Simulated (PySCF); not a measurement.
Cl4Se, charge -1, doublet, at a GFN2-xTB geometry (a state made from the parent by changing its charge; the spin is typed, not shown lowest); HF/STO-3G (PySCF).

A correct input:

Input for PySCF:
```python
from pyscf import gto, scf

mol = gto.M(
    atom='''
Se    0.02756144   -0.03445544    0.54756758
Cl    0.92597509   -1.15043850   -1.02255767
Cl    1.87887020    1.38756455    0.60697335
Cl   -1.10222361    1.37033284   -1.28544637
Cl   -1.75774455   -1.53854800    0.60589553
''',
    basis='sto-3g',
    charge=-1,
    spin=1,
    verbose=3,
)

mf = scf.UHF(mol)
mf.kernel()
```

It converges to -4191.80763 Eh.

Edit:
```diff
     charge=-1,
-    spin=1,
+    spin=2,
 )
```

Predict the outcome of the edited job.

spin was given the multiplicity 2S+1, but PySCF reads 2S. The run stops with an error: `RuntimeError: Electron number 103 and spin 2 are not consistent`.

Edit:
```diff
-mf = scf.UHF(mol)
+mf = scf.RHF(mol)
 mf.kernel()
```

What does the program do after this edit?

A restricted method was typed for an open shell. The run ends without an error, but with the result of another method (restricted open-shell): -4191.80674 Eh against -4191.80763 Eh for the correct input (0.561 kcal/mol). Signs: <S^2> 0.75 in place of 0.76.

Edit:
```diff
-Cl    1.87887020    1.38756455    0.60697335
+CI    1.87887020    1.38756455    0.60697335
```

Predict the outcome of the edited job.

The element symbol of atom 3 was typed as CI. The run stops with an error: `RuntimeError: Unsupported atom symbol CI`.

Edit:
```diff
 mf = scf.UHF(mol)
+mf.max_cycle = 4
 mf.kernel()
```

Predict the outcome of the edited job.

max_cycle is too small for the SCF. The run doesn't converge: `SCF not converged.`.
